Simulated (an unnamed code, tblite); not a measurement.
Cost and result up the ladder for InMe2I (C2H6IIn) (10 atoms). Charge 0, multiplicity 1. Geometry: PBE0-D4/def2-SVP.

```xyz
10

In   -0.165   -0.131    0.423
C    -1.052    1.702   -0.273
H    -1.629    1.514   -1.190
H    -0.268    2.441   -0.501
H    -1.719    2.100    0.503
C     1.296   -1.508   -0.353
H     1.390   -2.361    0.331
H     2.270   -1.004   -0.447
H     0.992   -1.865   -1.349
I    -1.116   -0.888    2.856
```

The unnamed code on 4 threads of Arm Neoverse V1 on a shared host; xTB runs through tblite. Times are rough, summed over both states, and most runs start from the orbitals of an earlier one. PBE0-D4/def2-TZVP serves as the yardstick here, not as an exact answer. Differences are given only for rows in sets of like size (and for xTB, whose basis is part of the method), since another set adds its own error. The other state is a doublet.

In the def2 sets I, In take a core potential; there is no spin–orbit coupling. The xTB rows come from tblite. Correlated methods freeze 10 core orbitals; core or outer-core shells of In, I are correlated, in sets that lack core-valence functions. The rows differ in basis, and correlated rows in double-zeta sets carry the largest basis error. In CCSD on the charge 1 doublet the largest single amplitude is 0.17, so its Hartree–Fock determinant may place the open shell otherwise than the density functionals do.

Correlated methods converge slowly with the basis, most of all in double-zeta sets.

Raw xTB energies of ions are shifted by several eV.

```csv
level,functions,wall time,vertical IE (eV),difference from PBE0-D4/def2-TZVP (eV)
GFN2-xTB,32,–,13.48,4.65
GFN1-xTB,38,–,13.18,4.35
PBE-D4/def2-TZVP,198,5.8 s,8.55,-0.28
PBE0-D4/def2-TZVP,198,11 s,8.83,0.00
r2SCAN-D4/def2-TZVP (with forces),198,15 s,8.69,-0.15
CCSD(T)/def2-SVP,110,63 s,8.75,–
```
